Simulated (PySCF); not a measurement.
**Two-component Hartree-Fock for Rn⁴⁹⁺ (radon, charge +49)**

Start: [Kr] 4d1; 4d3/2 filled at m_j = +3/2. Calculated with PySCF 2.14 in an even-tempered Gaussian basis (16 s from 7.1 bohr⁻², ratio 2.8; 14 p from 9.3 bohr⁻², ratio 2.8; 9 d from 9.3 bohr⁻², ratio 2.8; 3 f from 33 bohr⁻², ratio 3): generalised Hartree-Fock with the X2C-1e Hamiltonian and a Gaussian nucleus; one run each with spin-orbit coupling (SO) switched off, then screened by Boettger's factors.

| spinor shell | electrons | ε, spin-free (eV) | ε, screened SO (eV) | weight of nominal j (screened SO) | rms radius, screened SO (bohr) |
| --- | --- | --- | --- | --- | --- |
| 1s1/2 | 2 | -101533.3 | -101480.0 | 1.000 | 0.0169 |
| 2s1/2 | 2 | -20734.8 | -20716.9 | 1.000 | 0.0683 |
| 2p1/2 | 2 | -18000.5 | -20008.4 | 1.000 | 0.0575 |
| 2p3/2 | 4 | -18000.5 | -17248.0 | 1.000 | 0.0663 |
| 3s1/2 | 2 | -6985.4 | -6978.8 | 1.000 | 0.172 |
| 3p1/2 | 2 | -6193.3 | -6665.5 | 1.000 | 0.164 |
| 3p3/2 | 4 | -6193.3 | -6010.2 | 1.000 | 0.181 |
| 3d3/2 | 4 | -5440.1 | -5520.4 | 1.000 | 0.157 |
| 3d5/2 | 6 | -5440.1 | -5380.9 | 1.000 | 0.161 |
| 4s1/2 | 2 | -3220.7 | -3218.3 | 1.000 | 0.361 |
| 4p1/2 | 2 | -2929.3 | -3084.2 | 1.000 | 0.354 |
| 4p3/2 | 4 | -2929.3 | -2868.4 | 1.000 | 0.380 |
| 4d3/2 | 1 | -2650.8 | -2676.5 | 1.000 | 0.362 |

```json
{"quantity": "E (hartree)", "spin-free": "-21811.90648", "screened SO": "-21865.85102"}
{"quantity": "M_J", "spin-free": "3/2", "screened SO": "3/2"}
{"quantity": "⟨J²⟩", "spin-free": "4.204", "screened SO": "3.750"}
{"quantity": "⟨L²⟩", "spin-free": "6.001", "screened SO": "6.159"}
{"quantity": "⟨S²⟩", "spin-free": "0.750", "screened SO": "0.909"}
```

Each row is a mean over spinors that exchange with the open shell spreads, by up to 15.791 eV (4p1/2).

Breit and QED terms are absent; they matter most for the inner s and p1/2 levels.

Densities and radii are taken from the X2C orbitals without a picture-change correction, which distorts them close to the nucleus.

Without spin-orbit coupling the j labels of p, d and f shells carry no meaning; the spin-free column gives the mean over the occupied spinors of each nl shell, and its ⟨J²⟩ belongs to a mixture of degenerate components.
